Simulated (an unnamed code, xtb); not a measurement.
Molecule: iodo(trimethyl)germane, C$_{3}$H$_{9}$GeI, charge 0, multiplicity 1. SMILES: [CH3][Ge]([CH3])([I])[CH3]

Atoms: C1, Ge2, C3, C4, I5, H6, H7, H8, H9, H10, H11, H12, H13, H14. Bonds: C1-Ge2, C1-H6, C1-H7, C1-H8, Ge2-C3, Ge2-C4, Ge2-I5, C3-H9, C3-H10, C3-H11, C4-H12, C4-H13, C4-H14.

Optimised bond lengths (Å) and angles (degrees) at several levels: GFN-FF with xtb; GFN2-xTB with xtb; HF/def2-TZVP with the unnamed code; SVWN5/def2-TZVP with the unnamed code; PBE/def2-TZVP with the unnamed code; B3LYP-D3(BJ)/def2-TZVP with the unnamed code; wB97X-V/def2-TZVP with the unnamed code.

```tsv
coordinate	GFN-FF	GFN2-xTB	HF/def2-TZVP	SVWN5/def2-TZVP	PBE/def2-TZVP	B3LYP-D3(BJ)/def2-TZVP	wB97X-V/def2-TZVP
C1-Ge2	1.942	1.987	1.957	1.931	1.967	1.960	1.947
C1-H6	1.086	1.086	1.086	1.102	1.100	1.092	1.094
C1-H7	1.086	1.087	1.083	1.099	1.097	1.089	1.092
Ge2-C3	1.942	1.987	1.957	1.931	1.967	1.960	1.947
Ge2-I5	2.539	2.530	2.575	2.529	2.574	2.570	2.537
Ge2-C1-H6	110.0	110.0	109.6	109.8	109.5	109.5	109.9
Ge2-C1-H7	109.8	110.8	110.6	110.1	110.2	110.1	110.4
H6-C1-H7	109.1	108.4	108.7	109.0	109.0	109.0	108.8
H7-C1-H8	109.0	108.3	108.6	108.8	108.9	108.9	108.6
C1-Ge2-C3	105.8	112.7	112.1	112.3	112.0	112.1	112.1
```
